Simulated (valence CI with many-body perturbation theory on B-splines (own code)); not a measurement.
# Energy levels of No LXXXVIII

Level of theory: valence CI with perturbative core correlation (CI+MBPT): five valence electrons over a frozen Dirac-Fock core [Ne], a basis of 9 s, 9 p, 8 d, 6 f, 3 g, 1 h functions for each j, with the one-electron correlation potential Σ1 (screened to all orders), the two-electron term Σ2, the three-electron term Σ3, Breit, model QED; selected single and double excitations, second order for the rest (own B-spline code, finite nucleus).

No measured spectrum was set against this ion. As an estimate, large intervals hold to a few tenths of a per cent, small ones and those within an open d or f shell to about a per cent. Among the levels kept, up to 620 cm⁻¹ of a level comes from second order outside the variational space, and about a tenth of that is noise between levels of different J, which matters for small intervals.

Levels 46 to 53 of 53, with energies above the lowest level, (3s^2 3p1/2^2 3p3/2) J=3/2. "Leading %" is the weight of the configuration and term that name the level; weights of strongly mixed levels are sums over their largest components and can fall short. In the jj column 3d3/2^4 stands for four electrons in 3d with j = 3/2. Lifetimes count E1, E2, E3, M1 and M2 decay at the calculated energies, and are blank where another channel may lead or the interval is too uncertain; long ones can be off by a factor of two.

```json
{"No.": "46", "Configuration": "3s 3p3 3d", "Term": "2P°", "J": "3/2", "E (× 10³ cm⁻¹)": "22848", "Leading %": "25", "Lifetime": "93.9 fs", "g": "1.341", "Second component": "10 % 3s 3p3 3d 4P°", "Leading jj": "3s 3p1/2^2 3p3/2 3d5/2 (76 %)"}
{"No.": "47", "Configuration": "3s2 3p 3d2", "Term": "4G°", "J": "5/2", "E (× 10³ cm⁻¹)": "22871", "Leading %": "12", "Lifetime": "154 fs", "g": "1.050", "Second component": "12 % 3s2 3p 3d2 2F°", "Leading jj": "3s^2 3p1/2 3d3/2 3d5/2 (59 %)"}
{"No.": "48", "Configuration": "3s2 3p 3d2", "Term": "4D°", "J": "3/2", "E (× 10³ cm⁻¹)": "22900", "Leading %": "43", "Lifetime": "312 fs", "g": "1.122", "Second component": "18 % 3s2 3p 3d2 2D°", "Leading jj": "3s^2 3p1/2 3d3/2 3d5/2 (96 %)"}
{"No.": "49", "Configuration": "3s2 3p 3d2", "Term": "2H°", "J": "9/2", "E (× 10³ cm⁻¹)": "22932", "Leading %": "56", "Lifetime": "566 fs", "g": "0.987", "Second component": "31 % 3s2 3p 3d2 2G°", "Leading jj": "3s^2 3p1/2 3d3/2 3d5/2 (99 %)"}
{"No.": "50", "Configuration": "3s2 3p 3d2", "Term": "4P°", "J": "1/2", "E (× 10³ cm⁻¹)": "22948", "Leading %": "42", "Lifetime": "458 fs", "g": "1.631", "Second component": "25 % 3s2 3p 3d2 4D°", "Leading jj": "3s^2 3p1/2 3d3/2 3d5/2 (86 %)"}
{"No.": "51", "Configuration": "3s2 3p 3d2", "Term": "4D°", "J": "5/2", "E (× 10³ cm⁻¹)": "23458", "Leading %": "13", "Lifetime": "8.95 fs", "g": "1.132", "Second component": "13 % 3s2 3p 3d2 4F°", "Leading jj": "3s^2 3p1/2 3d3/2 3d5/2 (68 %)"}
{"No.": "52", "Configuration": "3s2 3p 3d2", "Term": "2F°", "J": "7/2", "E (× 10³ cm⁻¹)": "23471", "Leading %": "40", "Lifetime": "10.4 fs", "g": "1.097", "Second component": "23 % 3s2 3p 3d2 2G°", "Leading jj": "3s^2 3p1/2 3d3/2 3d5/2 (80 %)"}
{"No.": "53", "Configuration": "3s2 3p 3d2", "Term": "2P°", "J": "3/2", "E (× 10³ cm⁻¹)": "23564", "Leading %": "22", "Lifetime": "8.97 fs", "g": "1.294", "Second component": "16 % 3s2 3p 3d2 4D°", "Leading jj": "3s^2 3p1/2 3d3/2 3d5/2 (74 %)"}
```

Timing: the run behind this needed 2.7 min of wall time on one thread of Intel Xeon 6975P-C (Granite Rapids). The host was shared, so the time is rough.
